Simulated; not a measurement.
Task: Coulomb parameter of the 3d shell of neutral titanium in the model configuration [Ar] 3d3 4s1, as a second difference U = [E(n + 0.25) + E(n - 0.25) - 2 E(n)] / (0.25)^2 with all orbitals relaxed. "Bare": the charge of the atom changes with n. "Screened": the 4s shell takes up the change at fixed total charge, which measures U(3d,3d) + U(4s,4s) - 2 U(3d,4s). Calculated with a radial shooting solver on a logarithmic mesh with Libxc functionals: scalar-relativistic Kohn-Sham, PBE, spin-unpolarised, spherical densities, point nucleus. Estimate both.

Result: U(bare) = 6.836 eV, U(screened by 4s) = 1.057 eV, against the Slater integral F0(3d,3d) = 13.650 eV with frozen orbitals. The step up makes a negative ion, whose loosely bound charge lowers the bare value.

Time and hardware: 5 timed runs behind this needed 0.07 to 0.1 s of wall time each (median 0.07 s), on one thread (processor not recorded).
